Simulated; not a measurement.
C2H7GaOSi can be A, `C[C](=O)[GaH][SiH3]`, or B, `O/[C]([GaH2])=C/[SiH3]`.

Program: an electronic-structure code. Geometries: PBE0-D4/def2-TZVP. ΔE: electronic, gas phase. CBS: MP2 limit from def2 TZ/QZ plus the TZ coupled-cluster correction, frozen cores. DFT in def2-TZVPP. B3LYP here is the variant with VWN-RPA as its local correlation; programs differ in this. For Ga outer-core shells are correlated without core-valence functions, which leaves a few kJ/mol of doubt a bond. Scalar relativity is left out up to krypton. One conformer a species, not always the lowest.

Which is lower in electronic energy at CCSD(T)/CBS, and by how much? (Best estimate.)

Computed: A, by 49.2 kJ/mol.

Give E(B) − E(A) in kJ/mol with r2SCAN-D4, BLYP-D4, HF/def2-TZVPP, B3LYP, CCSD(T)/def2-SVP, PBE0-D4, LDA (SPW92). (Best estimate.)

Computed: r2SCAN-D4 60.0, BLYP-D4 61.7, HF/def2-TZVPP 55.6, B3LYP 61.9, CCSD(T)/def2-SVP 70.7, PBE0-D4 58.3, LDA (SPW92) 49.8. None reverses the order clearly.

Does the order hold for the free energy at 298.15 K (harmonic terms from PBE0-D4)? (Estimate.)

The program gave: Yes: G(B) − G(A) = +51.8 kJ/mol, for one conformer each. Modes under 60 cm⁻¹, often nearly free rotors, make the harmonic entropy too high.

Largest T1 diagnostic: 0.017.

From BLYP to BHLYP (50 % exact exchange), in def2-TZVPP and without D4, E(B) − E(A) moves by −16.1 kJ/mol. The D4 term adds −5.9 kJ/mol with B3LYP and −2.9 kJ/mol with PBE0; it sums over pairs of atoms, weighted by their polarisabilities, and B3LYP, whose exchange is more repulsive, gets the larger term.

Wall times of runs on species here (12 atoms): BLYP-D4/def2-TZVPP single point (2 runs), 2 to 2.5 s each; r2SCAN-D4/def2-TZVPP single point (2 runs), 4.2 to 6 s each; PBE0-D4/def2-TZVP relaxation (2 runs), 52 s to 2.1 min each; CCSD(T)/def2-TZVPP single point (2 runs), 3.2 to 6.4 min each. They ran on 4 threads of Arm Neoverse V2 or Intel Xeon Platinum 8581C. The hosts were shared, and the program was a development build.
